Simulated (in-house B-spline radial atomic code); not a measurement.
Atomic self-consistent-field run: Sg2+. Level of theory: Dirac-Kohn-Sham BLYP, spherical fractional occupations, Fermi nucleus of rms radius 5.96664 fm; calculated with a radial B-spline atomic code at the basis-set limit.

Command:
```bash
python run_scf.py task.json out
```
Settings (nuclear radius in fm, mass in u):
```
Z                106
configuration    [Rn] 5f14 6d3 7s1
hamiltonian      dirac
method           b88,lyp
spin_polarised   False
nucleus          fermi
rms_radius       5.96664
atomic_mass      269.12849
speed_of_light   137.035999084
```

Output (hartree, bohr):
```
 radial grid: 80 intervals, B-splines of order 8, outer radius 60 bohr

 iter        energy (Eh)    residual
    1      -40741.074227    2.86e+00
    2      -40745.286983    3.57e-01
    3      -40746.180918    1.03e-01
    4      -40746.242540    4.35e-02
    5      -40746.243895    1.51e-02
    6      -40746.245327    8.63e-03
    7      -40746.247595    1.77e-03
    8      -40746.247692    7.13e-05
    9      -40746.247693    5.98e-06
   10      -40746.247693    1.17e-07

 total energy                    -40746.24769
 kinetic                           54960.5673
 electron-nucleus                -109814.6653
 Hartree                           14737.7546
 exchange-correlation               -629.9042

 first-order corrections (not in the total)
   Gaunt                            71.5437
   retardation                      -7.3640
   frequency dependence             -1.9663
   self-energy                      65.2268
   Uehling                         -20.8534
   Wichmann-Kroll                    1.2706
   recoil                            0.0427

 orbital      occ     eigenvalue          <r>       <r^2>       <1/r>     <1/r^2>       r_max    small
 1s1/2      2.000     -6069.0077    0.0108801 0.000170485     162.584     82559.8    0.006083  1.79e-01
 2s1/2      2.000     -1201.4169    0.0447015  0.00244601     42.7165     15258.6     0.03845  4.35e-02
 2p1/2      2.000     -1167.2585     0.035225  0.00161281     42.9925     5305.54     0.02596  4.40e-02
 2p3/2      4.000      -874.2771    0.0475671  0.00276335     26.9155     1001.84     0.03692  3.45e-02
 3s1/2      2.000      -317.0239     0.117584   0.0160085     15.1868     3705.97      0.1098  1.52e-02
 3p1/2      2.000      -300.6690      0.10925   0.0140968     15.1635     1359.24      0.1004  1.53e-02
 3p3/2      4.000      -230.7342     0.131256   0.0200782     10.8824     261.003      0.1218  1.25e-02
 3d3/2      4.000      -205.0745      0.11221   0.0147896     10.7859     147.884     0.09253  1.24e-02
 3d5/2      6.000      -192.3248     0.118374   0.0163315     10.0746     124.911     0.09792  1.17e-02
 4s1/2      2.000       -87.8820     0.252804   0.0723761     6.49576     1064.69      0.2431  5.83e-03
 4p1/2      2.000       -80.0548     0.248814   0.0707193     6.40387     388.823      0.2377  5.74e-03
 4p3/2      4.000       -60.5827     0.289789   0.0954459     4.94305     76.2514      0.2774  4.66e-03
 4d3/2      4.000       -48.3204     0.282046   0.0916367     4.77396     41.9557      0.2636  4.44e-03
 4d5/2      6.000       -45.0016     0.293356   0.0988984     4.52143     35.5579      0.2742  4.20e-03
 5s1/2      2.000       -21.7861     0.506558     0.28725     2.97973     308.563      0.4888  2.12e-03
 5p1/2      2.000       -18.4131      0.51791    0.301625     2.87245      108.98      0.4957  2.01e-03
 5p3/2      4.000       -13.0995     0.601747    0.406657     2.30495     21.5199      0.5726  1.58e-03
 4f5/2      6.000       -28.8556     0.273782   0.0867711     4.29764      22.191      0.2262  3.85e-03
 4f7/2      8.000       -27.9033     0.279109   0.0900259     4.20316     21.1108      0.2307  3.76e-03
 5d3/2      4.000        -8.1761      0.64689    0.474976     2.09167     10.7942      0.5984  1.35e-03
 5d5/2      6.000        -7.4042     0.674004    0.515536      1.9872     9.10501      0.6214  1.26e-03
 6s1/2      2.000        -3.9591      1.08332     1.30986     1.26768      67.127       1.001  5.55e-04
 6p1/2      2.000        -2.8648      1.18028     1.56315     1.14859       20.87       1.067  4.65e-04
 6p3/2      4.000        -1.9367      1.43415     2.31052    0.905212      3.7769       1.275  3.14e-04
 5f5/2      6.000        -1.8057     0.851963    0.860287     1.54212     4.05309      0.6977  8.02e-04
 5f7/2      8.000        -1.6695     0.875778    0.911015     1.49852     3.79531      0.7122  7.65e-04
 6d3/2      1.200        -0.7754      2.00008     4.60811    0.638132     1.14466       1.633  1.54e-04
 6d5/2      1.800        -0.7120      2.12558     5.20478    0.597026    0.930851       1.732  1.35e-04
 7s1/2      1.000        -0.7986      2.67831     8.00049    0.474288     9.33021       2.393  9.00e-05
```

Time taken, with all properties: 3.3 s on 1 thread of Arm Neoverse V1 (shared host).

For the Dirac Hamiltonian the kinetic term is c α·p + (β - 1)c².
